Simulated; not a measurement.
Reactions of CH₃BCl₂S (`CSB(Cl)Cl`).

Program: an electronic-structure code. Geometries: PBE0-D4/def2-TZVP. ΔE: electronic, gas phase. CBS: MP2 limit from def2 TZ/QZ plus the TZ coupled-cluster correction, frozen cores. This one scheme is used for every species. DFT in def2-TZVPP. One conformer a species, not always the lowest.

```tsv
reaction	CCSD(T)/CBS(def2) (kJ/mol)
`CSB(Cl)Cl` + H₂ → `ClBCl` + CH₃SH	60
`CSB(Cl)Cl` + `COB(O)OC` → trimethyl borate + `SB(Cl)Cl`	?
`CSB(Cl)Cl` + `C#CNC` → `CNB(Cl)Cl` + `C#CSC`	-76
`CSB(Cl)Cl` + `C#C[SiH](O)F` → `C#C[SiH](F)OC` + `SB(Cl)Cl`	53
`CSB(Cl)Cl` + `CO[SiH2]F` → `CSB(F)Cl` + `CO[SiH2]Cl`	-2
`CSB(Cl)Cl` + H–F → `FB(Cl)Cl` + CH₃SH	?
```

Question: Fill in the missing values. (Estimate.)

Answer: The calculation gave: `CSB(Cl)Cl` + `COB(O)OC` → trimethyl borate + `SB(Cl)Cl`: +52.4 kJ/mol; `CSB(Cl)Cl` + H–F → `FB(Cl)Cl` + CH₃SH: -46.1 kJ/mol.

Largest T1 diagnostic: 0.013, for `C#C[SiH](O)F`.

Wall times of runs on species here: PBE0-D4/def2-TZVP vibrational analysis (17 runs), 0.15 s to 3.5 min each. They ran on 2 to 4 threads of various AMD EPYC, Arm Neoverse and Intel Xeon processors (where recorded), plus one NVIDIA H100 GPU for one of the runs. Some shared hosts and GPUs; development build.
